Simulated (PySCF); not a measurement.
## Core-level binding energies of Co(CHO)(CO)4

Compound: Co(CHO)(CO)4, C₅HCoO₅ (singlet state).
Cartesian coordinates in Å at the PBE0-D3(BJ)/def2-SVP level; atoms count from 1:
```
atom  x, y, z in Å
Co1   -0.0237   -0.0451   -0.2956
C2     0.2244    0.2152    1.6625
O3    -0.3224   -0.4032    2.5220
H4     0.9473    1.0320    1.9276
C5    -0.2314   -0.2033   -2.0817
O6    -0.3653   -0.2994   -3.2066
C7     1.7474   -0.2625   -0.3194
O8     2.8792   -0.4031   -0.3169
C9    -0.7768    1.5665   -0.1911
O10   -1.2607    2.5967   -0.1149
C11   -1.0348   -1.4849    0.1021
O12   -1.6677   -2.3916    0.3630
```

Computed with delta-SCF UKS SCAN, pcX-2 on the ionised atom (unc-x2c-TZVPall on a metal), pcseg-1 elsewhere, spin-free X2C in PySCF 2.14.0. Vertical ΔSCF values, vacuum level as zero.

Problem. What binding energy does each computed site have?

Solution. 
| atom(s) | bonded to | level | binding energy (eV) | above the level's lowest (eV) | count |
| --- | --- | --- | --- | --- | --- |
| C2 | O, H and Co | C 1s | 293.26 | 0.00 | 1 |
| O3 | C | O 1s | 538.20 | 0.00 | 1 |
| O6/O8/O10/O12 | C | O 1s | 540.41 | +2.21 | 4 |

The listed O 1s values span 2.21 eV, from O3 (bonded to C) to O6/O8/O10/O12 (bonded to C).

Problem. Give the binding energy of C 1s of C2 in hartree and in kJ/mol.

Solution. 293.26 eV = 10.7771 Eh = 28295 kJ/mol.

Problem. Which photon wavelength matches the C 1s of C2 threshold?

Solution. λ = hc/E = 12398.42 eV Å / 293.26 eV = 42.278 Å.

Topologically equivalent atoms share the value of their first member; where this conformer doesn't relate them by symmetry, their own values could differ. The list is incomplete; no value stands for C 1s of C5, C7, C9, C11 (hole states with ⟨S²⟩ of 1 or more are left out). No level of cobalt is listed. Geometry: PBE0-D3(BJ)/def2-SVP; no solvent, vibrations or thermal averaging. Metal 2p energies of this one-determinant scheme are less reliable than its 1s energies.

On Arm Neoverse V1, one thread (shared host), this took 94 s and 0.85 GiB of memory at its peak.
